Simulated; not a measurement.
PBE against B3LYP (VWN5) for [H7OSi2]+ (SMILES [SiH3][OH+][SiH3]), multiplicity 1. Each level is taken at its own relaxed geometries (where no basis is named, def2-TZVP; correlated levels with the program's default frozen cores; DFT functionals carry a dispersion term only where D3 is named).

The structure compared is the lowest at B3LYP (VWN5) among those that both levels reach and that pass the checks made (modes over 15 cm⁻¹, clear bonding, no singlet with degenerate open orbitals and, where defined, T1 under 0.022 for singlets or 0.03 for open shells and <S²> within 0.1 of the pure value). Its geometry at B3LYP (VWN5):

```xyz
10

Si     1.5331    -0.4122     0.4104
O      0.0086    -0.2822    -0.5366
Si    -1.5278     0.5644    -0.1136
H      2.5445     0.1984    -0.4594
H      1.1599     0.3725     1.5933
H      1.6922    -1.8535     0.6338
H      0.0008    -0.7274    -1.3993
H     -1.9508    -0.0923     1.1279
H     -2.3420     0.2683    -1.2982
H     -1.1184     1.9643     0.0413
```
Charge +1, spin multiplicity 1.

```tsv
quantity	PBE	B3LYP (VWN5)	MP2	PBE − B3LYP (VWN5)
[OH2+][SiH2][SiH3] (C1) above [SiH3][OH+][SiH3] (Cs) (kcal/mol)	16.8	22.8	25.9	-6.1
mean O–H bond (Å)	0.978	0.971	0.973	+0.007
mean O–Si bond (Å)	1.811	1.802	1.795	+0.009
mean Si–H bond (Å)	1.481	1.467	1.463	+0.014
highest mode (cm⁻¹)	3647	3725	3730	-77
harmonic zero-point energy (kcal/mol)	40.11	41.53	42.47	-1.42
```

Energy differences are electronic, without zero-point terms. The ab initio and DFT runs are restricted. MP2 started from a stationary point reached with B3LYP (VWN5)/def2-TZVP. Only some starts were tried; other isomers or loose complexes may lie lower. Modes are matched by rank, not by symmetry. 

B3LYP (VWN5) is itself an approximate functional, so these are differences between two approximations. Differences are taken before rounding.
Bonds are judged by distance (1.2 times the sum of covalent radii, 1.32 for bridging hydrogen, 1.5 where pieces are held stiffly; atoms across a flat four-ring of two O, N, S or halogen bridges, and doubly bridged s-block atoms, are not joined).
